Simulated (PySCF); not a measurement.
Species: C4H4FN3O.
SMILES with atom numbers: `[CH3:1][O:2][c:3]1[n:4][n:5][n:6][cH:7][c:8]1[F:9]`

Geometry (GFN2-xTB, Å), atoms numbered from 1 in this order:
```
atom  x, y, z in Å
C1    -2.309   -0.272    0.363
O2    -1.215    0.633    0.407
C3    -0.038    0.155    0.048
N4     0.094   -1.113   -0.337
N5     1.241   -1.591   -0.691
N6     2.312   -0.895   -0.698
C7     2.290    0.388   -0.329
C8     1.110    0.978    0.063
F9     1.044    2.260    0.441
H10   -2.131   -1.118    1.030
H11   -3.175    0.299    0.689
H12   -2.453   -0.648   -0.651
H13    3.227    0.924   -0.354
```

Definitions: NICS(0) = −σiso at the ring centroid; NICS(1) = −σiso and NICS(1)zz = −σzz at ±1 Å along the ring normal z. Level: GIAO PBE0/pcSseg-1 (PySCF, non-relativistic, gas phase) on the GFN2-xTB geometry, one conformer.

Ring bond lengths (Å), with Mayer bond orders in brackets: C3–N4 1.331 (1.36), N4–N5 1.292 (1.34), N5–N6 1.277 (1.42), N6–C7 1.335 (1.36), C7–C8 1.377 (1.41), C8–C3 1.412 (1.20).

What do the NICS probes read (ppm)?

```json
{"ring": "C3–N4–N5–N6–C7–C8", "type": "6-membered ring with 3 N; formal bonds all aromatic", "NICS(0)": "-6.6", "NICS(1), two faces": "-11.1 / -11.1", "NICS(1)zz, two faces": "-25.6 / -25.6", "rms pucker (Å)": "0.00", "centre to ring atoms, mean (Å)": "1.34"}
```

What can be read from them?

- C3–N4–N5–N6–C7–C8: mean NICS(1)zz -25.6 ppm, shielded. For a flat ring without four-coordinate atoms the NICS criterion counts such a value as aromatic.

How equal are the bonds by HOMA? Use HOMA with the parameters of Krygowski (1993).

- C3–N4–N5–N6–C7–C8: HOMA 0.94; the largest term is that of C8–C3, α(R − Ropt)² = 0.15. The geometric and the magnetic index point the same way.

Give the inner angles of the rings and the Hirshfeld charges of the ring atoms.

- C3–N4–N5–N6–C7–C8: C3 118.6° (+0.129 e), N4 121.3° (-0.112 e), N5 122.9° (-0.045 e), N6 120.6° (-0.112 e), C7 120.3° (+0.006 e), C8 116.3° (+0.081 e); sum 720.0° against 720° for a flat convex ring.

How shielded are the nuclei of the rings and their hydrogens (means over atoms taken as equivalent)?

```json
{"atoms": "C3", "environment": "aromatic carbon bearing oxygen", "σ isotropic (ppm)": "26.4", "principal values of the symmetric part, first atom (ppm)": "-43.3, 8.8, 113.6"}
{"atoms": "N4", "environment": "pyridine-type nitrogen", "σ isotropic (ppm)": "-128.0", "principal values of the symmetric part, first atom (ppm)": "-408.1, -171.8, 195.9"}
{"atoms": "N5", "environment": "pyridine-type nitrogen", "σ isotropic (ppm)": "-255.2", "principal values of the symmetric part, first atom (ppm)": "-739.3, -217.2, 191.0"}
{"atoms": "N6", "environment": "pyridine-type nitrogen", "σ isotropic (ppm)": "-158.6", "principal values of the symmetric part, first atom (ppm)": "-472.6, -220.5, 217.2"}
{"atoms": "C7", "environment": "aromatic CH next to a ring nitrogen", "σ isotropic (ppm)": "46.1", "principal values of the symmetric part, first atom (ppm)": "-63.8, 57.4, 144.6"}
{"atoms": "C8", "environment": "aromatic C–F carbon", "σ isotropic (ppm)": "28.7", "principal values of the symmetric part, first atom (ppm)": "-33.6, 23.0, 96.8"}
{"atoms": "H13", "environment": "aromatic hydrogen", "σ isotropic (ppm)": "22.73", "principal values of the symmetric part, first atom (ppm)": "19.5, 20.1, 28.7"}
```

The run took 21 s on one thread, Arm Neoverse V1 (aarch64), shared host with 32 logical CPUs at a one-minute load of 9.2, and the process peaked at 0.76 GiB of memory. This is the whole shielding run at PBE0/pcSseg-1, SCF included.
